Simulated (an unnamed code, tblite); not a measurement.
Complexes of Cu with 10 d electrons: gap (eV) at several levels, gas phase, relaxed structures; the unnamed code, xTB through tblite. Core potentials for I in the def2 sets, no spin–orbit coupling. Names give formal oxidation states. The structures are stationary points that may keep the symmetry of their start.

| species | state | geometry | GFN1-xTB | GFN2-xTB | PBE-D4/def2-TZVP | r2SCAN-D4/def2-TZVP | PBE0-D4/def2-SVP | PBE0-D4/def2-TZVP |
| --- | --- | --- | --- | --- | --- | --- | --- | --- |
| Cu(CNMe)(NH2) (C2H5CuN2) | singlet | r2SCAN-D4/def2-SVP | 1.77 | 1.71 | 2.30 | 2.64 | 3.98 | 4.20 |
| Cu(SMe2)(OMe) (C3H9CuOS) | singlet | r2SCAN-D4/def2-SVP | 3.08 | 2.41 | 2.92 | 3.32 | 5.13 | 5.08 |
| Cu(NH3)(OH) (CuNOH4) | singlet | r2SCAN-D4/def2-TZVP | 4.70 | 6.84 | 2.71 | 3.49 | 4.78 | 5.11 |
| Cu(hfac)(C2Me2) (C9H7CuF6O2) | singlet | PBE-D4/def2-SVP | 1.74 | 1.56 | 2.59 | 2.80 | 4.91 | 4.80 |
| [Cu(C2H2)2]+ (C4H4Cu⁺) | singlet | B3LYP-D4/def2-SVP | 4.04 | 4.93 | 4.82 | 5.13 | 7.62 | 7.47 |
| Cu(PH3)H (CuPH4) | singlet | PBE0-D4/def2-TZVP | 3.78 | 2.16 | 3.65 | 3.94 | 5.73 | 5.54 |
| Cu(CO)(SiH3) (CH3CuOSi) | singlet | B3LYP-D4/def2-SVP | 1.25 | 0.40 | 2.36 | 2.66 | 4.05 | 4.09 |
| Cu(CO)I (CuCIO) | singlet | PBE0-D4/def2-SVP | 2.48 | 1.79 | 2.57 | 2.91 | 4.21 | 4.30 |
| Cu(NH3)Me (CH6CuN) | singlet | PBE0-D4/def2-TZVP | 4.72 | 6.84 | 3.26 | 3.87 | 5.01 | 5.02 |

Hardware: 169 runs behind this (inputs of 4 to 25 atoms), on 1 to 4 threads of various AMD EPYC, Arm Neoverse and Intel Xeon processors, plus one NVIDIA H100 GPU for 12 of the runs. The unnamed code was a development build.
